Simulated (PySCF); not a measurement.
PySCF input for CH₅Ge₂N, SMILES [GeH2]1[GeH2][CH]=[N]1, ωB97X/def2-TZVP. Geometry optimised at B3LYP-D3(BJ)/def2-SVP. The structure was generated by enumeration, and PubChem lists no compound with its InChIKey, so it may never have been made.

```python
import numpy as np
from pyscf import gto, scf, dft, lo
from pyscf.data import radii
from pyscf.prop.polarizability import rks as pol

mol = gto.M(
    atom='''
    C    -1.58039917    0.48970439    0.00000000
    N    -1.54566192   -0.78750286   -0.00000000
    Ge    0.33390740   -1.21105685    0.00000000
    Ge    0.29018127    1.25623328   -0.00000000
    H    -2.54766323    1.02971277    0.00000000
    H     0.72580694   -2.01478674   -1.26016412
    H     0.72580695   -2.01478674    1.26016410
    H     0.71362017    2.06425428   -1.25252415
    H     0.71362019    2.06425427    1.25252416
    ''',
    basis='def2-TZVP',
    charge=0,
    spin=0,
    symmetry=True,
    max_memory=1600,
    verbose=4,
)
mf = dft.RKS(mol, xc='wb97x').density_fit(auxbasis='def2-universal-jkfit')
mf.grids.level = 3
mf.conv_tol = 1e-10
mf.max_cycle = 100
mf.kernel()
mf.analyze()

# [left out here: the lines that compute and print the populations, bond orders and multipoles]
```

Output:

```
[...]
MO #116 (A" #39), energy= 1.73637399773723 occ= 0
MO #117 (A' #78), energy= 1.76172363670657 occ= 0
MO #118 (A' #79), energy= 1.87587223284654 occ= 0
MO #119 (A' #80), energy= 1.90515775729025 occ= 0
MO #120 (A" #40), energy= 1.9395517972014 occ= 0
MO #121 (A' #81), energy= 1.94696854709128 occ= 0
MO #122 (A" #41), energy= 1.96003720485561 occ= 0
MO #123 (A' #82), energy= 1.96643782280837 occ= 0
MO #124 (A' #83), energy= 1.98182109321972 occ= 0
MO #125 (A" #42), energy= 2.02319023325123 occ= 0
MO #126 (A' #84), energy= 2.05332146345253 occ= 0
MO #127 (A' #85), energy= 2.10435861141681 occ= 0
MO #128 (A" #43), energy= 2.10641109599252 occ= 0
MO #129 (A" #44), energy= 2.15641150886718 occ= 0
MO #130 (A' #86), energy= 2.28959821467814 occ= 0
MO #131 (A" #45), energy= 2.34923507638601 occ= 0
MO #132 (A' #87), energy= 2.40729633404959 occ= 0
MO #133 (A" #46), energy= 2.4239698245392 occ= 0
MO #134 (A' #88), energy= 2.44575135858837 occ= 0
MO #135 (A" #47), energy= 2.4497999115839 occ= 0
MO #136 (A' #89), energy= 2.49099828247135 occ= 0
MO #137 (A' #90), energy= 2.55631466903619 occ= 0
MO #138 (A' #91), energy= 2.56504777182648 occ= 0
MO #139 (A" #48), energy= 2.58557629218458 occ= 0
MO #140 (A" #49), energy= 2.72368745213868 occ= 0
MO #141 (A' #92), energy= 2.72826731984961 occ= 0
MO #142 (A' #93), energy= 2.77458309532582 occ= 0
MO #143 (A" #50), energy= 2.80063709453129 occ= 0
MO #144 (A' #94), energy= 2.80074343713892 occ= 0
MO #145 (A" #51), energy= 2.8499706886618 occ= 0
MO #146 (A' #95), energy= 2.85588619662547 occ= 0
MO #147 (A' #96), energy= 2.89462344403776 occ= 0
MO #148 (A' #97), energy= 2.93040928793018 occ= 0
MO #149 (A' #98), energy= 2.95689184100633 occ= 0
MO #150 (A" #52), energy= 2.96507939751149 occ= 0
MO #151 (A' #99), energy= 2.99505305248221 occ= 0
MO #152 (A" #53), energy= 3.0376013398802 occ= 0
MO #153 (A' #100), energy= 3.0496966237139 occ= 0
MO #154 (A" #54), energy= 3.07524131611725 occ= 0
MO #155 (A' #101), energy= 3.08826729446962 occ= 0
MO #156 (A' #102), energy= 3.12960674331286 occ= 0
MO #157 (A" #55), energy= 3.15688927082763 occ= 0
MO #158 (A" #56), energy= 3.22182438721222 occ= 0
MO #159 (A' #103), energy= 3.34718596197298 occ= 0
MO #160 (A" #57), energy= 3.35604558628537 occ= 0
MO #161 (A" #58), energy= 3.42841289836003 occ= 0
MO #162 (A' #104), energy= 3.46110249750365 occ= 0
MO #163 (A' #105), energy= 3.60222580323081 occ= 0
MO #164 (A' #106), energy= 3.66713516099441 occ= 0
MO #165 (A' #107), energy= 3.85046811184034 occ= 0
MO #166 (A' #108), energy= 4.01740597942554 occ= 0
MO #167 (A' #109), energy= 4.08206116641689 occ= 0
MO #168 (A" #59), energy= 4.2138801441424 occ= 0
MO #169 (A' #110), energy= 4.28196425447937 occ= 0
MO #170 (A" #60), energy= 4.42217422044643 occ= 0
MO #171 (A" #61), energy= 4.44532476719794 occ= 0
MO #172 (A" #62), energy= 4.51105510168548 occ= 0
MO #173 (A' #111), energy= 4.57467637276619 occ= 0
MO #174 (A' #112), energy= 4.7137949293699 occ= 0
MO #175 (A' #113), energy= 4.77940132093947 occ= 0
MO #176 (A' #114), energy= 4.85419278622109 occ= 0
MO #177 (A" #63), energy= 4.9111713699381 occ= 0
MO #178 (A" #64), energy= 4.92841647623823 occ= 0
MO #179 (A' #115), energy= 5.03009244226066 occ= 0
MO #180 (A' #116), energy= 5.25605912358092 occ= 0
MO #181 (A" #65), energy= 5.35890977099533 occ= 0
MO #182 (A' #117), energy= 5.38620955615353 occ= 0
MO #183 (A' #118), energy= 5.47340162378263 occ= 0
MO #184 (A' #119), energy= 5.5556015046587 occ= 0
MO #185 (A' #120), energy= 5.97319226762282 occ= 0
MO #186 (A' #121), energy= 6.08380165462223 occ= 0
MO #187 (A' #122), energy= 22.4217712708705 occ= 0
MO #188 (A' #123), energy= 32.0724634297115 occ= 0
 ** Mulliken pop on meta-lowdin orthogonal AOs  **
 ** Mulliken pop  **
pop of  0 C 1s            1.99992
pop of  0 C 2s            1.08134
pop of  0 C 3s            0.00540
pop of  0 C 4s            0.00111
pop of  0 C 5s            0.00017
pop of  0 C 2px           1.12504
pop of  0 C 2py           1.00703
pop of  0 C 2pz           0.87533
pop of  0 C 3px           0.00321
pop of  0 C 3py           0.00699
pop of  0 C 3pz           0.00229
pop of  0 C 4px           0.00062
pop of  0 C 4py           0.00240
pop of  0 C 4pz           0.00034
pop of  0 C 3dxy          0.00473
pop of  0 C 3dyz          0.00285
pop of  0 C 3dz^2         0.00202
pop of  0 C 3dxz          0.00044
pop of  0 C 3dx2-y2       0.00238
pop of  0 C 4dxy          0.00029
pop of  0 C 4dyz          0.00003
pop of  0 C 4dz^2         0.00037
pop of  0 C 4dxz          0.00017
pop of  0 C 4dx2-y2       0.00032
pop of  0 C 4f-3          0.00087
pop of  0 C 4f-2          0.00005
pop of  0 C 4f-1          0.00051
pop of  0 C 4f+0          0.00028
pop of  0 C 4f+1          0.00049
pop of  0 C 4f+2          0.00001
pop of  0 C 4f+3          0.00009
pop of  1 N 1s            1.99993
pop of  1 N 2s            1.49657
pop of  1 N 3s            0.00896
pop of  1 N 4s            0.00136
pop of  1 N 5s            0.00009
pop of  1 N 2px           1.47841
pop of  1 N 2py           1.33988
pop of  1 N 2pz           1.06096
pop of  1 N 3px           0.01024
pop of  1 N 3py           0.00487
pop of  1 N 3pz           0.00230
pop of  1 N 4px           0.00065
pop of  1 N 4py           0.00052
pop of  1 N 4pz           0.00022
pop of  1 N 3dxy          0.00148
pop of  1 N 3dyz          0.00252
pop of  1 N 3dz^2         0.00297
pop of  1 N 3dxz          0.00105
pop of  1 N 3dx2-y2       0.00462
pop of  1 N 4dxy          0.00011
pop of  1 N 4dyz          0.00001
pop of  1 N 4dz^2         0.00038
pop of  1 N 4dxz          0.00019
pop of  1 N 4dx2-y2       0.00022
pop of  1 N 4f-3          0.00041
pop of  1 N 4f-2          0.00000
pop of  1 N 4f-1          0.00020
pop of  1 N 4f+0          0.00008
pop of  1 N 4f+1          0.00007
pop of  1 N 4f+2          0.00002
pop of  1 N 4f+3          0.00009
pop of  2 Ge 1s           1.99998
pop of  2 Ge 2s           1.99968
pop of  2 Ge 3s           1.99901
pop of  2 Ge 4s           1.17949
pop of  2 Ge 5s           0.00374
pop of  2 Ge 6s           0.00111
pop of  2 Ge 2px          1.99995
pop of  2 Ge 2py          1.99995
pop of  2 Ge 2pz          1.99995
pop of  2 Ge 3px          1.99978
pop of  2 Ge 3py          1.99981
pop of  2 Ge 3pz          1.99983
pop of  2 Ge 4px          0.58270
pop of  2 Ge 4py          0.88885
pop of  2 Ge 4pz          0.87115
pop of  2 Ge 5px          0.00920
pop of  2 Ge 5py          0.00667
pop of  2 Ge 5pz          0.00747
pop of  2 Ge 6px          0.00019
pop of  2 Ge 6py          0.00022
pop of  2 Ge 6pz          0.00016
pop of  2 Ge 3dxy         1.99938
pop of  2 Ge 3dyz         1.99896
pop of  2 Ge 3dz^2        1.99913
pop of  2 Ge 3dxz         1.99938
pop of  2 Ge 3dx2-y2      1.99911
pop of  2 Ge 4dxy         0.00350
pop of  2 Ge 4dyz         0.00327
pop of  2 Ge 4dz^2        0.00407
pop of  2 Ge 4dxz         0.00323
pop of  2 Ge 4dx2-y2      0.00471
pop of  2 Ge 5dxy         0.00246
pop of  2 Ge 5dyz         0.00066
pop of  2 Ge 5dz^2        0.00225
pop of  2 Ge 5dxz         0.00162
pop of  2 Ge 5dx2-y2      0.00226
pop of  2 Ge 6dxy         0.00039
pop of  2 Ge 6dyz         0.00102
pop of  2 Ge 6dz^2        0.00029
pop of  2 Ge 6dxz         0.00012
pop of  2 Ge 6dx2-y2      0.00073
pop of  2 Ge 4f-3         0.00041
pop of  2 Ge 4f-2         0.00065
pop of  2 Ge 4f-1         0.00092
pop of  2 Ge 4f+0         0.00017
pop of  2 Ge 4f+1         0.00032
pop of  2 Ge 4f+2         0.00009
pop of  2 Ge 4f+3         0.00057
pop of  3 Ge 1s           1.99998
pop of  3 Ge 2s           1.99968
pop of  3 Ge 3s           1.99901
pop of  3 Ge 4s           1.20344
pop of  3 Ge 5s           0.00286
pop of  3 Ge 6s           0.00111
pop of  3 Ge 2px          1.99995
pop of  3 Ge 2py          1.99995
pop of  3 Ge 2pz          1.99995
pop of  3 Ge 3px          1.99980
pop of  3 Ge 3py          1.99981
pop of  3 Ge 3pz          1.99983
pop of  3 Ge 4px          0.74507
pop of  3 Ge 4py          0.90366
pop of  3 Ge 4pz          0.87163
pop of  3 Ge 5px          0.00487
pop of  3 Ge 5py          0.00595
pop of  3 Ge 5pz          0.00632
pop of  3 Ge 6px          0.00012
pop of  3 Ge 6py          0.00023
pop of  3 Ge 6pz          0.00014
pop of  3 Ge 3dxy         1.99922
pop of  3 Ge 3dyz         1.99891
pop of  3 Ge 3dz^2        1.99914
pop of  3 Ge 3dxz         1.99930
pop of  3 Ge 3dx2-y2      1.99915
pop of  3 Ge 4dxy         0.00257
pop of  3 Ge 4dyz         0.00319
pop of  3 Ge 4dz^2        0.00362
pop of  3 Ge 4dxz         0.00173
pop of  3 Ge 4dx2-y2      0.00468
pop of  3 Ge 5dxy         0.00173
pop of  3 Ge 5dyz         0.00068
pop of  3 Ge 5dz^2        0.00214
pop of  3 Ge 5dxz         0.00056
pop of  3 Ge 5dx2-y2      0.00240
pop of  3 Ge 6dxy         0.00030
pop of  3 Ge 6dyz         0.00094
pop of  3 Ge 6dz^2        0.00027
pop of  3 Ge 6dxz         0.00012
pop of  3 Ge 6dx2-y2      0.00026
pop of  3 Ge 4f-3         0.00019
pop of  3 Ge 4f-2         0.00040
pop of  3 Ge 4f-1         0.00090
pop of  3 Ge 4f+0         0.00008
pop of  3 Ge 4f+1         0.00028
pop of  3 Ge 4f+2         0.00012
pop of  3 Ge 4f+3         0.00061
pop of  4 H 1s            0.88053
pop of  4 H 2s            0.00536
pop of  4 H 3s            0.00277
pop of  4 H 2px           0.00109
pop of  4 H 2py           0.00025
pop of  4 H 2pz           0.00002
pop of  5 H 1s            1.05107
pop of  5 H 2s            0.00316
pop of  5 H 3s            0.00042
pop of  5 H 2px           0.00018
pop of  5 H 2py           0.00075
pop of  5 H 2pz           0.00182
pop of  6 H 1s            1.05107
pop of  6 H 2s            0.00316
pop of  6 H 3s            0.00042
pop of  6 H 2px           0.00018
pop of  6 H 2py           0.00075
pop of  6 H 2pz           0.00182
pop of  7 H 1s            1.04612
pop of  7 H 2s            0.00269
pop of  7 H 3s            0.00036
pop of  7 H 2px           0.00021
pop of  7 H 2py           0.00067
pop of  7 H 2pz           0.00160
pop of  8 H 1s            1.04612
pop of  8 H 2s            0.00269
pop of  8 H 3s            0.00036
pop of  8 H 2px           0.00021
pop of  8 H 2py           0.00067
pop of  8 H 2pz           0.00160
 [note: PySCF takes these on meta-Lowdin orbitals]
 ** Mulliken atomic charges  **
charge of    0C =     -0.12708
charge of    1N =     -0.41938
charge of    2Ge =      0.42143
charge of    3Ge =      0.23314
charge of    4H =      0.10996
charge of    5H =     -0.05740
charge of    6H =     -0.05740
charge of    7H =     -0.05164
charge of    8H =     -0.05164
Dipole moment(X, Y, Z, Debye):  1.48531,  1.25064, -0.00000
Mulliken charges [-0.1379 -0.3242  0.2264  0.0621  0.1263  0.0082  0.0082  0.0155  0.0155] spin [0. 0. 0. 0. 0. 0. 0. 0. 0.]
lowdin charges [-0.4125 -0.0888  0.3222  0.3014  0.1106 -0.0602 -0.0602 -0.0563 -0.0563] spin [0. 0. 0. 0. 0. 0. 0. 0. 0.]
meta_lowdin charges [-0.1271 -0.4194  0.4214  0.2331  0.11   -0.0574 -0.0574 -0.0516 -0.0516] spin [0. 0. 0. 0. 0. 0. 0. 0. 0.]
IAO charges [-0.1724 -0.4744  0.5181  0.3204  0.1386 -0.0858 -0.0858 -0.0793 -0.0793] spin [0. 0. 0. 0. 0. 0. 0. 0. 0.]
bond order C1-N2: Mayer 1.951, Wiberg (Lowdin) 2.438
bond order C1-Ge3: Mayer 0.041, Wiberg (Lowdin) 0.422
bond order N2-Ge3: Mayer 0.873, Wiberg (Lowdin) 1.069
bond order C1-Ge4: Mayer 0.895, Wiberg (Lowdin) 1.070
bond order N2-Ge4: Mayer 0.039, Wiberg (Lowdin) 0.290
bond order Ge3-Ge4: Mayer 0.918, Wiberg (Lowdin) 1.064
bond order C1-H5: Mayer 0.926, Wiberg (Lowdin) 0.899
bond order Ge3-H6: Mayer 0.944, Wiberg (Lowdin) 0.955
bond order Ge3-H7: Mayer 0.944, Wiberg (Lowdin) 0.955
bond order Ge4-H8: Mayer 0.946, Wiberg (Lowdin) 0.949
bond order Ge4-H9: Mayer 0.946, Wiberg (Lowdin) 0.949
dipole / D [ 1.4853  1.2506 -0.    ] traceless quadrupole (Buckingham) / D A [[-1.8172 -6.7226 -0.    ]
 [-6.7226  1.36    0.    ]
 [-0.      0.      0.4572]]
ESP charges [ 2.774e-01 -5.391e-01  3.611e-01 -5.920e-02  4.310e-02 -4.150e-02
 -4.150e-02 -2.000e-04 -2.000e-04]
Isotropic polarizability 80.0521807586
Polarizability anisotropy 33.0627537196
```

The run converged.
